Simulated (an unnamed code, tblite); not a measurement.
Cost and result up the ladder for Ge(OAc)2H2 (C4H8GeO4) (17 atoms). The state is a singlet with charge 0. Geometry: r2SCAN-D4/def2-SVP.

Cartesian coordinates in Å:
```
Ge -0.4674 -0.7205 0.2256
O -0.7758 1.1034 0.3430
C -1.9727 1.2663 0.8952
C -2.3901 2.6956 1.0636
O -2.6426 0.2957 1.2198
H -3.3704 2.7486 1.5504
H -2.4280 3.1837 0.0779
H -1.6360 3.2336 1.6571
O 1.1962 -0.4548 -0.5472
C 1.7220 -1.6533 -0.7732
C 3.0837 -1.6266 -1.3981
O 1.1053 -2.6668 -0.4754
H 3.4414 -2.6480 -1.5699
H 3.7787 -1.0851 -0.7386
H 3.0438 -1.0691 -2.3459
H -1.4064 -1.3179 -0.8069
H -0.2817 -1.2848 1.6226
```

The unnamed code on 2 threads of AMD EPYC 7R13 on a shared host and a share (18 GiB) of an NVIDIA H100 80GB HBM3; xTB runs through tblite. Times are rough, summed over both states, and most runs start from the orbitals of an earlier one. PBE0-D4/def2-TZVP serves as the yardstick here, not as an exact answer. The other state is a triplet.

The xTB rows come from tblite. HOMO above LUMO, or a gap near zero within one spin, warns that the state may not be the lowest or that an electron is smeared out.

xTB has no spin-polarisation term.

```csv
level,functions,wall time,vertical triplet (eV),difference from PBE0-D4/def2-TZVP (eV),remarks
GFN2-xTB,49,–,5.19,-0.20,–
GFN1-xTB,57,–,5.73,0.34,–
r2SCAN-D4/def2-TZVP (with forces),344,5.6 s,5.30,-0.08,–
PBE-D4/def2-TZVP,344,6.1 s,5.33,-0.05,gap within one spin near zero (triplet)
PBE0-D4/def2-TZVP,344,6.9 s,5.39,0.00,–
```
